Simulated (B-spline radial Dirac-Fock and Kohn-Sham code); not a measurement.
# Relativistic shifts of the levels of Hs⁷⁺

System: the Hs⁷⁺ ion, [Rn] 5f14 6d1 (predicted ground configuration).

Both columns are ΔSCF binding energies of the configuration average from a B-spline atomic structure program: non-relativistic Hartree-Fock with a point nucleus, and Dirac-Fock with a finite nucleus and the Coulomb interaction alone, averaged over the two j levels with weights 2j+1.

| shell | Hartree-Fock (eV) | Dirac-Fock (eV) | shift (eV) | shift (%) |
| --- | --- | --- | --- | --- |
| 1s | 140958.5 | 174449.5 | +33490.95 | +23.76 |
| 2s | 25499.2 | 35067.8 | +9568.59 | +37.53 |
| 2p | 24775.0 | 28132.9 | +3357.87 | +13.55 |
| 3s | 6914.6 | 9440.1 | +2525.51 | +36.52 |
| 3p | 6549.1 | 7530.4 | +981.34 | +14.98 |
| 3d | 5872.8 | 5842.9 | -29.89 | -0.51 |
| 4s | 2008.1 | 2744.0 | +735.96 | +36.65 |
| 4p | 1828.5 | 2108.2 | +279.66 | +15.29 |
| 4d | 1493.6 | 1482.9 | -10.73 | -0.72 |
| 4f | 1022.8 | 947.5 | -75.30 | -7.36 |
| 5s | 559.7 | 764.5 | +204.76 | +36.58 |
| 5p | 481.2 | 551.8 | +70.57 | +14.66 |
| 5d | 339.2 | 330.7 | -8.54 | -2.52 |
| 5f | 158.8 | 140.2 | -18.54 | -11.68 |
| 6s | 160.9 | 206.5 | +45.67 | +28.39 |
| 6p | 132.0 | 144.9 | +12.87 | +9.75 |
| 6d | 92.12 | 89.10 | -3.01 | -3.27 |

Relativity binds 1s, 2s, 2p, 3s, 3p, 4s, 4p, 5s, 5p, 6s, 6p more strongly, among those listed most of all 2s in relative terms, and 3d, 4d, 4f, 5d, 5f, 6d more weakly, because the contracted s and p shells screen the nucleus better.

Values without a named source are computed, but for edge energies of neutral atoms, which are taken from tables.
